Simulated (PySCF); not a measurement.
## Static response to an electric field

C5H5F3.
Numbering: `[F:1]/[CH:2]=[C:3]([F:4])\[CH:5]=[CH:6]\[CH2:7][F:8]` (hydrogens: H9 on C2; H10 on C5; H11 on C6; H12, H13 on C7)

Structure used (GFN2-xTB), in Å, numbered top down from 1:
```
atom  x, y, z in Å
F1    -2.4192    1.6077    1.1956
C2    -2.5481    0.3870    0.6660
C3    -1.4976   -0.2670    0.1663
F4    -1.7379   -1.4953   -0.3447
C5    -0.1324    0.1986    0.1142
C6     0.8658   -0.5162   -0.4029
C7     2.2810   -0.0563   -0.4677
F8     2.4454    1.1951    0.0646
H9    -3.5574    0.0071    0.6893
H10    0.0375    1.1820    0.5274
H11    0.6939   -1.5005   -0.8151
H12    2.6284   -0.0094   -1.5083
H13    2.9361   -0.7322    0.0975
```

Level: CAM-B3LYP/def2-SVPD (PySCF), static field, nuclei fixed, core orbitals frozen in the response. The polarisability tensor in these axes (au):

```
x    98.67 -10.95 -15.62
y   -10.95  58.41   8.88
z   -15.62   8.88  50.54
```

What are the eigenvalues, a third of the trace, and Δα (Δα² = ½Σ(αi − αj)² over the three pairs)?

Principal values 43.50, 57.29 and 106.83 au; mean 69.21 au = 10.26 Å³ = 11.41 × 10⁻⁴⁰ C²·m²/J; Δα = 57.69 au (83 % of the mean).

What is the dipole moment, and where does it point?

(0.39, -1.55, -0.77) D, 1.77 D in size, pointing from the negative to the positive side. Measured along this direction, the outermost atoms are F1 at the negative end and H11 at the positive end.

Traceless (Buckingham) quadrupole moment about the centre of nuclear charge: eigenvalues?

-9.59, -0.72, 10.30 D·Å. The values depend on the origin, since the dipole doesn't vanish. The electronic extent ⟨r²⟩ about the same centre is 1276 bohr², a root-mean-square distance of 2.40 Å for the 62 electrons.

Refractivity n − 1 of an ideal gas of it at 500 K and 1 atm, from the electronic α?

N = p/kT = 1.4678 × 10¹⁹ cm⁻³, so n − 1 = 2π × N × 10.26 × 10⁻²⁴ cm³ = 946 × 10⁻⁶ at long wavelengths.

Rayleigh depolarisation ratio (linearly polarised light, static tensor)?

ρ = 3Δα²/(45ᾱ² + 4Δα²) = 9982.8/(215541 + 13310.4) = 0.0436.

Directions of the eigenvectors, and the extent of the frame along each?

Largest value along (0.92, -0.26, -0.30), where the nuclei span 6.34 Å; middle along (0.36, 0.88, 0.33), 3.98 Å; least along (0.17, -0.41, 0.90), 1.79 Å. The response follows the extents in order.

Geometry: GFN2-xTB, one conformer, isolated molecule.

These values come from a run that also computed excited states. Time: 87 s wall (with the writing of density and orbital grids); peak memory 0.92 GiB. Hardware: one thread, Arm Neoverse N1 (aarch64), no GPU, shared host with 64 logical CPUs at a one-minute load of 62.
